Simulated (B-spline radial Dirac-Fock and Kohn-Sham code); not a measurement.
# Atomic lawrencium: differential elastic cross section for positrons at 135 eV

Method: relativistic (Dirac) partial waves in the static field of the Dirac-Fock atom, without polarisation or absorption potentials. Computed with a B-spline atomic structure program. Below a few hundred eV the neglected polarisation potential matters, most of all at small angles.

| θ (°) | dσ/dΩ (a₀²/sr) |
| --- | --- |
| 0 | 226 |
| 10 | 73.3 |
| 20 | 12.9 |
| 30 | 4.19 |
| 40 | 1.93 |
| 50 | 1.10 |
| 60 | 0.721 |
| 70 | 0.516 |
| 80 | 0.391 |
| 90 | 0.311 |
| 100 | 0.257 |
| 110 | 0.219 |
| 120 | 0.192 |
| 130 | 0.173 |
| 140 | 0.159 |
| 150 | 0.149 |
| 160 | 0.142 |
| 170 | 0.138 |
| 180 | 0.137 |

Problem. What integrated cross sections go with this distribution?

Solution. The total elastic cross section is 30.8 a₀², the first transport cross section 4.48 a₀² and the second, weighted with (3/2) sin²θ, 7.72 a₀². The mean deflection is ⟨1 − cos θ⟩ = 0.145, and 4.1 % of the collisions scatter beyond 90°.
